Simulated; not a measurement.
Reactions of AsH6NOSi (`N[SiH2][AsH]O`).

Isolated molecules relaxed with PBE0-D4/def2-TZVP; ΔE leaves out vibrations. CCSD(T)/CBS adds triple-zeta CCSD(T) − MP2 to the extrapolated MP2 energy (def2 sets, frozen cores). This one scheme is used for every species, atoms too. For atomizations the MP2-based limit and the directly extrapolated one differ by several kJ/mol either way, and by 10 to 25 for some Ge, Se and Sn compounds, so smaller differences from it don't rank the levels. DFT in def2-TZVPP. No spin–orbit coupling; open shells (•) take unrestricted orbitals. Spin–orbit coupling would lower the free atoms: a little for O, Si. def2 core potentials past Kr. For As, Ge, I outer-core shells are correlated without core-valence functions, so the limit isn't a true one: a few kJ/mol of doubt a bond, and 10 to 20 or more in all where bonds break to atoms. Scalar relativity is left out up to krypton. One conformer a species, not always the lowest.

```json
{"reaction": "`N[SiH2][AsH]O` + CH₃NH₂ → `CN[AsH]O` + `N[SiH3]`", "B2PLYP (kJ/mol)": "10", "r2SCAN-D4 (kJ/mol)": "17", "CCSD(T)/CBS(def2) (kJ/mol)": "13"}
{"reaction": "`N[SiH2][AsH]O` + PH₃ → `N[SiH2]P` + `O[AsH2]`", "B2PLYP (kJ/mol)": "8", "r2SCAN-D4 (kJ/mol)": "7", "CCSD(T)/CBS(def2) (kJ/mol)": "7"}
{"reaction": "`N[SiH2][AsH]O` → As• + 6 H• + N• + O• + Si•", "B2PLYP (kJ/mol)": "3058", "r2SCAN-D4 (kJ/mol)": "3088", "CCSD(T)/CBS(def2) (kJ/mol)": "3105"}
{"reaction": "`N[SiH2][AsH]O` + HI → `N[SiH2]I` + `O[AsH2]`", "B2PLYP (kJ/mol)": "-75", "r2SCAN-D4 (kJ/mol)": "-74", "CCSD(T)/CBS(def2) (kJ/mol)": "-76"}
{"reaction": "`N[SiH2][AsH]O` + GeH₄ → `O[AsH][GeH3]` + `N[SiH3]`", "B2PLYP (kJ/mol)": "-9", "r2SCAN-D4 (kJ/mol)": "-4", "CCSD(T)/CBS(def2) (kJ/mol)": "-5"}
{"reaction": "`N[SiH2][AsH]O` + H₂ → `O[AsH][SiH3]` + NH₃", "B2PLYP (kJ/mol)": "22", "r2SCAN-D4 (kJ/mol)": "27", "CCSD(T)/CBS(def2) (kJ/mol)": "25"}
{"reaction": "`N[SiH2][AsH]O` → `N[AsH]O` + `[SiH2]`", "B2PLYP (kJ/mol)": "294", "r2SCAN-D4 (kJ/mol)": "323", "CCSD(T)/CBS(def2) (kJ/mol)": "302"}
{"reaction": "`N[SiH2][AsH]O` + `N[SiH](O)Cl` → `N[SiH2]O[SiH](N)Cl` + `O[AsH2]`", "B2PLYP (kJ/mol)": "-104", "r2SCAN-D4 (kJ/mol)": "-100", "CCSD(T)/CBS(def2) (kJ/mol)": "-103"}
{"reaction": "`N[SiH2][AsH]O` + `[NH2][GeH2][NH2]` → `N[SiH2][NH][GeH2][NH2]` + `O[AsH2]`", "B2PLYP (kJ/mol)": "-53", "r2SCAN-D4 (kJ/mol)": "-48", "CCSD(T)/CBS(def2) (kJ/mol)": "-53"}
{"reaction": "`N[SiH2][AsH]O` + NH₃ → `N[AsH]O` + `N[SiH3]`", "B2PLYP (kJ/mol)": "18", "r2SCAN-D4 (kJ/mol)": "27", "CCSD(T)/CBS(def2) (kJ/mol)": "25"}
```

Largest T1 diagnostic: 0.014, for `[SiH2]`.

Wall-clock times of runs on species here (2 to 14 atoms): PBE0-D4/def2-TZVPP single point (20 runs), 0.05 to 4.4 s each on 2 to 4 threads, plus one NVIDIA H100 GPU for 2 of the runs; r2SCAN-D4/def2-TZVPP single point (20 runs), 0.2 to 7 s each on 2 to 4 threads, plus one NVIDIA H100 GPU for 2 of the runs; CCSD(T)/def2-TZVPP single point (20 runs), 0.1 s to 3.7 min each on 2 to 4 threads, plus one NVIDIA H100 GPU for 2 of the runs; PBE0-D4/def2-TZVP relaxation (20 runs), 0.15 to 75 s each on 2 to 4 threads, plus one NVIDIA H100 GPU for 2 of the runs; PBE0-D4/def2-TZVP vibrational analysis (17 runs), 0.15 s to 2.2 min each on 2 to 4 threads. They ran on various AMD EPYC and Arm Neoverse processors (where recorded). Some hosts and some GPUs were shared, and the program was a development build.
